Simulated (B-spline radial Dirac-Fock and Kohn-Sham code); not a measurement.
**Db³⁵⁺: scattering cross sections and density moments**

System: dubnium as Db³⁵⁺, [Xe] 4f14 5d2 (predicted ground configuration).

Input of the calculation (task.json; shells as n, l, electrons):

```json
{"items": [{
  "Z": 105,
  "q": 35,
  "cfg": [[1, 0, 2], [2, 0, 2], [2, 1, 6], [3, 0, 2], [3, 1, 6], [3, 2, 10], [4, 0, 2], [4, 1, 6], [4, 2, 10], [4, 3, 14], [5, 0, 2], [5, 1, 6], [5, 2, 2]],
  "A": 268,
  "rrms": 5.9599,
  "do": ["scatter"],
  "s": [0.0, 0.03, 0.04, 0.06, 0.07, 0.09, 0.12, 0.15, 0.19, 0.24, 0.3, 0.39, 0.49, 0.63, 0.8, 1.02, 1.3, 1.66, 2.12, 2.7, 3.44, 4.38, 5.58],
  "pz": [0, 0.1, 0.14, 0.2, 0.28, 0.4, 0.56, 0.79, 1.1, 1.6, 2.2, 3.1, 4.4, 6.3, 8.9, 13.0, 18.0, 25.0, 35.0, 50.0, 70.0],
  "hv_scatter": [8047.8, 10000, 17479.3, 20000, 50000, 100000, 200000, 1000000]
}]}
```

Run with: `python xray_run.py task.json out`

Calculated with a radial atomic solver, using Dirac-Fock orbitals of the configuration average with a finite nucleus.

- Sum of ⟨r⟩: 16.80 bohr
- Sum of ⟨r²⟩: 6.397 bohr²
- Sum of ⟨1/r⟩: 974.44 per bohr
- Langevin diamagnetic susceptibility: -5.07 × 10⁻⁶ cm³/mol
- Lamb shielding (α²/3)Σ⟨1/r⟩: 17300 ppm

Coherent scattering is the Thomson cross section weighted by f₀², without anomalous dispersion; incoherent scattering is Klein-Nishina weighted by S. The Lamb formula is the non-relativistic shielding expression. Electron correlation is left out.

| hν (keV) | coherent (b) | incoherent (b) | incoherent per electron (b) |
| --- | --- | --- | --- |
| 8.0478 | 2546 | 3.923 | 0.0560 |
| 10 | 2282 | 5.325 | 0.0761 |
| 17.4793 | 1470 | 10.22 | 0.146 |
| 20 | 1279 | 11.59 | 0.166 |
| 50 | 394.9 | 21.14 | 0.302 |
| 100 | 134.4 | 25.23 | 0.360 |
| 200 | 41.75 | 24.55 | 0.351 |
| 1000 | 2.170 | 14.46 | 0.207 |

Incoherent scattering overtakes coherent scattering between 200 and 1000 keV.
